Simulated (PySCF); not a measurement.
r2SCANh on Rn²⁺ (radon, charge +2), [Xe] 4f14 5d10 6s1 6p4 7s1, high-spin 5P determinant (an excited configuration). All numbers are calculated (PySCF 2.14, scalar relativity through the core potential, in aug-cc-pVTZ-PP with ECP60MDF (6s5p4d2f, 55 functions)).

```
cycle= 1 E= -286.58423871168  delta_E= -0.0101  |g|= 0.0224  |ddm|= 0.673
cycle= 2 E= -286.58673365009  delta_E= -0.00249  |g|= 0.0118  |ddm|= 0.304
cycle= 3 E= -286.588073929015  delta_E= -0.00134  |g|= 0.00838  |ddm|= 0.271
cycle= 4 E= -286.588754424079  delta_E= -0.00068  |g|= 0.004  |ddm|= 0.238
cycle= 5 E= -286.588945020213  delta_E= -0.000191  |g|= 0.00124  |ddm|= 0.163
cycle= 6 E= -286.588963278323  delta_E= -1.83e-05  |g|= 0.000398  |ddm|= 0.0694
cycle= 7 E= -286.588964409689  delta_E= -1.13e-06  |g|= 0.000342  |ddm|= 0.0121
cycle= 8 E= -286.588965358083  delta_E= -9.48e-07  |g|= 0.000389  |ddm|= 0.00511
cycle= 9 E= -286.588962811975  delta_E= 2.55e-06  |g|= 2.32e-05  |ddm|= 0.023
cycle= 10 E= -286.588962812038  delta_E= -6.25e-11  |g|= 7.09e-06  |ddm|= 0.00125
converged SCF energy = -286.588962812038  <S^2> = 6.0056857  2S+1 = 5.0022738
```

Highest occupied orbital energy: -14.053 eV; ⟨L²⟩ = 3.74; populations by l: s 3.71, p 10.00, d 10.29, f 0.00.

(1) Can this result be used?

Answers

(1) Not for this state. The calculation finished and met its thresholds. ⟨L²⟩ = 3.74 against 2 for a pure P term, so this real determinant mixes terms. Energies and moments cover only the electrons outside the core potential. Spin-orbit coupling is strong in this species (close to jj coupling), so the high-spin LS determinant is a model state, not a physical level. The outer electron is Rydberg-like, and this basis confines it to a smaller radius and binds it less than a complete one would. The s, p, d and f populations moved away from the nominal configuration during the SCF.
